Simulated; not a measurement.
Species: Hs+. Configuration: [Rn] 5f14 6d5 7s2. All-electron calculation, scalar-relativistic Kohn-Sham, PBE, spin-unpolarised, spherical densities, point nucleus. Program: a radial shooting solver on a logarithmic mesh with Libxc functionals.

Radial electron density D(r) = 4 pi r^2 rho(r):

r (bohr),D(r) (e/bohr)
0.0007404,41.43
0.001012,57.15
0.001382,77.06
0.001888,100.7
0.002579,126.3
0.003496,149.2
0.004775,164.6
0.006524,166.3
0.008913,154.4
0.01218,141.6
0.0165,149.9
0.02254,188.1
0.0308,222.4
0.04208,206.7
0.05748,176.7
0.07853,205.0
0.1064,214.8
0.1454,156.1
0.1986,162.8
0.2714,148.6
0.3707,75.63
0.5065,67.75
0.6864,54.07
0.9377,29.58
1.281,15.50
1.75,7.167
2.391,3.177
3.267,1.065
4.427,0.1912
6.048,0.01244
8.262,0.0002092

D(r) has 5 maxima, at r = 0.00579, 0.0328, 0.0952, 0.226, 0.519 bohr, and minima at 0.0131, 0.0584, 0.164, 0.439 bohr, inside which lie 1.79, 10.55, 30.36, 63.01 electrons.

Run time: the calculation behind this needed 0.22 s (wall time) on one thread (processor not recorded).
